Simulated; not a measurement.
C3H9FSi: structure from calculated spectroscopic constants

These gas-phase data were calculated for one isomer of C3H9FSi at PBE0-D3(BJ)/def2-SVP (harmonic, unscaled wavenumbers; equilibrium rotational constants with average atomic masses):

| Item | Value |
| --- | --- |
| rotational constants | 9.042, 1.724, 1.566 GHz |
| all wavenumbers above 1500 cm⁻¹ | 3149, 3143, 3107, 3090, 3053, 3050, 3040, 2250, 2245 |

Candidates:

(1) `CC[Si@H](C)F`, a singlet
(2) `C[Si](C)(C)F`, a singlet
(3) `CCC[SiH2]F`, a singlet

Q: Which candidate do the data belong to?

A: Candidate (3). The band at 2250 cm⁻¹ lies where the Si–H stretch is expected; (2) has no mode between 2000 and 2380 cm⁻¹. 2 modes lie between 2000 and 2380 cm⁻¹, one for each Si–H bond, while (1) has 1.

The same quantities for all candidates:

```
     rotational constants (GHz)                           wavenumbers above 1500 cm⁻¹  E above the lowest, PBE0-D3(BJ)/def2-SVP (kcal/mol)
(1)         4.664, 2.808, 2.301  3170, 3163, 3149, 3142, 3106, 3060, 3054, 3052, 2236                                                 13.4
(2)         3.343, 3.343, 3.113  3167, 3167, 3166, 3162, 3160, 3160, 3059, 3057, 3057                                                  0.0
(3)         9.042, 1.724, 1.566  3149, 3143, 3107, 3090, 3053, 3050, 3040, 2250, 2245                                                 24.5
```

Harmonic stretches to hydrogen usually lie a few per cent above observed fundamentals. Each candidate is one conformer. Programs: an electronic-structure code.

Time and hardware: 6 timed runs behind this (inputs of 14 atoms) needed 16 s to 3.3 min of wall time each (median 1.8 min), on 2 threads of Arm Neoverse V1. Launch command: `dft run input.yaml --threads 2 --pin off --max-ram 4350MiB --events-out events.jsonl --progress --plain --runs-dir runs`. The hosts were shared, and the program was a development build.
